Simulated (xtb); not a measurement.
xtb input:

```bash
xtb mol.xyz --gfn 2 --ohess tight --chrg -1 --uhf 0
```
mol.xyz:
```
6

N      1.16768985    -0.59982086    -0.37333325
Si    -0.30903856     0.03952463     0.00309122
H      2.00100390    -0.08871249     0.05677598
H     -0.82785027    -0.00367998     1.43488031
H     -1.35401653    -0.81544745    -0.78776919
H     -0.66748074     1.42299242    -0.34834179
```

What final total energy does it print?

-6.86286 Eh (GFN2-xTB).
